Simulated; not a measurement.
`C#C[SiH](F)F` + H₂S → `C#CS` + `F[SiH2]F`  (substitution at a C–Si bond)

Isolated molecules relaxed with PBE0-D4/def2-TZVP; ΔE leaves out vibrations. CCSD(T)/CBS is the MP2 limit (def2-TZVPP, def2-QZVPP) plus CCSD(T) − MP2 in def2-TZVPP, frozen cores. This one scheme is used for every species. DFT in def2-TZVPP. B3LYP here is the variant with VWN-RPA as its local correlation; programs differ in this. HSE06 is defined as in plane-wave codes. Each species was taken in one conformer, which may not be the lowest.

| level | ΔE (kcal/mol) | difference from CCSD(T)/CBS |
| --- | --- | --- |
| LDA (SPW92) | 16.4 | -4.4 |
| PBE-D4 | 17.2 | -3.6 |
| revPBE-D4 | 17.4 | -3.4 |
| BLYP-D4 | 18.2 | -2.6 |
| r2SCAN-D4 | 19.2 | -1.6 |
| B97M-V | 20.2 | -0.6 |
| PBE0-D4 | 18.2 | -2.6 |
| B3LYP-D4 | 19.0 | -1.8 |
| r2SCANh-D4 | 19.3 | -1.5 |
| r2SCAN0-D4 | 19.5 | -1.3 |
| HSE06-D4 | 18.2 | -2.6 |
| BHLYP-D4 | 20.2 | -0.6 |
| CAM-B3LYP-D4 | 19.5 | -1.3 |
| ωB97X-V | 19.3 | -1.5 |
| ωB97M-V | 20.1 | -0.7 |
| B2PLYP | 19.4 | -1.4 |
| PBE-QIDH | 19.3 | -1.5 |
| PBE | 16.9 | -3.9 |
| PBE0 | 18.0 | -2.8 |
| B3LYP | 18.5 | -2.3 |
| r2SCANh | 19.2 | -1.6 |
| r2SCAN0 | 19.4 | -1.4 |
| HSE06 | 17.9 | -2.9 |
| BHLYP | 19.7 | -1.1 |
| CAM-B3LYP | 19.2 | -1.6 |
| LC-ωPBE | 18.5 | -2.3 |
| RPA@PBE/def2-TZVPP | 20.4 | -0.4 |
| HF/def2-SVP | 21.7 | 0.9 |
| MP2/def2-SVP | 19.6 | -1.2 |
| CCSD/def2-SVP | 19.9 | -0.9 |
| CCSD(T)/def2-SVP | 19.6 | -1.2 |
| MP2/def2-TZVPP | 20.1 | -0.7 |
| SCS-MP2/def2-TZVPP | 20.1 | -0.7 |
| CCSD/def2-TZVPP | 21.2 | 0.4 |
| CCSD(T)/def2-TZVPP | 20.8 | 0.0 |
| HF/def2-QZVPP | 21.4 | 0.6 |
| MP2/def2-QZVPP | 20.1 | -0.7 |
| SCS-MP2/def2-QZVPP | 20.2 | -0.6 |
| HF/CBS(def2) | 21.4 | 0.6 |
| MP2/CBS(def2) | 20.0 | -0.8 |
| CCSD(T)/CBS | 20.8 | 0 |

Largest T1 diagnostic among the species: 0.013.

At CCSD(T), def2-SVP lies −1.2 kcal/mol from the extrapolated value and def2-TZVPP +0.0 kcal/mol. From PBE to PBE0 (25 % exact exchange), in def2-TZVPP and without D4, ΔE moves by +1.1 kcal/mol. Leaving LDA and LC-ωPBE aside and taking each functional with its dispersion term where it has one, the values spread over 3.1 kcal/mol, from PBE-D4 to B97M-V.

CCSD(T)/CBS has its own doubt, a few kJ/mol and more with outer-core shells, so smaller differences from it don't rank the levels.

Wall-clock times of runs on species here (3 to 7 atoms): CCSD(T)/def2-SVP single point (4 runs), 0.15 to 1.9 s each on 2 to 4 threads; PBE-D4/def2-TZVPP single point (4 runs), 0.2 to 2.5 s each on 2 to 4 threads; r2SCANh-D4/def2-TZVPP single point (4 runs), 0.4 to 4.9 s each on 2 to 4 threads; HSE06-D4/def2-TZVPP single point (2 runs), 2 to 3.2 s each on 2 threads; CCSD(T)/def2-TZVPP single point (4 runs), 0.3 to 29 s each on 2 to 4 threads; PBE0-D4/def2-TZVP vibrational analysis (4 runs), 2.9 to 67 s each on 2 to 4 threads. The processor was Arm Neoverse V2 (where recorded). Some hosts were shared, and the program was a development build.
